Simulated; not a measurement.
Someone proposes this structure and relaxes it. C3H6F2, drawn as CC(C)(F)F.

```xyz
11

C      1.2402    -0.1655     0.2995
C     -1.2363     0.2791     0.2209
F      0.1915     0.7820    -1.6090
F     -0.2119    -1.3810    -1.1336
C     -0.0044    -0.1277    -0.5845
H      2.1216    -0.4632    -0.3070
H      1.4338     0.8369     0.7379
H      1.1094    -0.9028     1.1202
H     -1.4206    -0.4486     1.0399
H     -2.1272     0.2996    -0.4419
H     -1.0961     1.2911     0.6576
```
Charge 0, spin multiplicity 1.

Describe the outcome of relaxing it with PBE0-D3(BJ)/def2-TZVP, restricted.

After 5 energy evaluations the energy has fallen by 10.93 kJ/mol and the intended bonds are there. The end point (C2v): minimum.

Final geometry:
```xyz
11

C      1.2566    -0.1692     0.2968
C     -1.2528     0.2814     0.2171
F      0.1857     0.7581    -1.5621
F     -0.2056    -1.3398    -1.1010
C     -0.0039    -0.1141    -0.5224
H      2.0881    -0.4649    -0.3433
H      1.4658     0.8108     0.7264
H      1.1474    -0.8964     1.1017
H     -1.4528    -0.4296     1.0191
H     -2.0942     0.2859    -0.4761
H     -1.1344     1.2776     0.6439
```

Bonds are judged by distance (1.2 times the sum of covalent radii, 1.32 for bridging hydrogen, 1.5 where pieces are held stiffly; atoms across a flat four-ring of two O, N, S or halogen bridges, and doubly bridged s-block atoms, are not joined).
